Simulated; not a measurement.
Hs3+, 105 electrons, occupied as [Rn] 5f14 6d4 7s1. Method: Dirac Kohn-Sham, BLYP, spin-unpolarised, spherical densities, point nucleus; open shells are shared between the two j in proportion to 2j + 1; computed with a radial shooting solver on a logarithmic mesh with Libxc functionals.

Normalised radial functions P(r) = r R(r) (large component), r in bohr:

r           6p3/2
0.001165   0.0033
0.001591   0.0058
0.002157   0.0098
0.002946   0.0166
0.003993   0.0274
0.005455   0.0446
0.007393   0.0697
0.01002    0.1044
0.01369    0.1481
0.01855    0.1895
0.02534    0.2090
0.03435    0.1720
0.04693    0.0467
0.0636    -0.1404
0.08688   -0.2780
0.1177    -0.1858
0.1596     0.1463
0.218      0.3880
0.2955     0.1224
0.4037    -0.4363
0.5471    -0.4728
0.7474     0.2350
1.013      0.9166
1.384      0.9806
1.875      0.5902
2.542      0.2128
3.472      0.0403
4.706      0.0037
6.429      0.0001

6p3/2: eigenvalue -71.662 eV, 4 radial nodes at r = 0.0509, 0.142, 0.316, 0.686 bohr, <r> = 1.34 bohr, 90 % of the charge inside 1.92 bohr.

Run time: the run behind this took 0.22 s on one thread (processor not recorded).
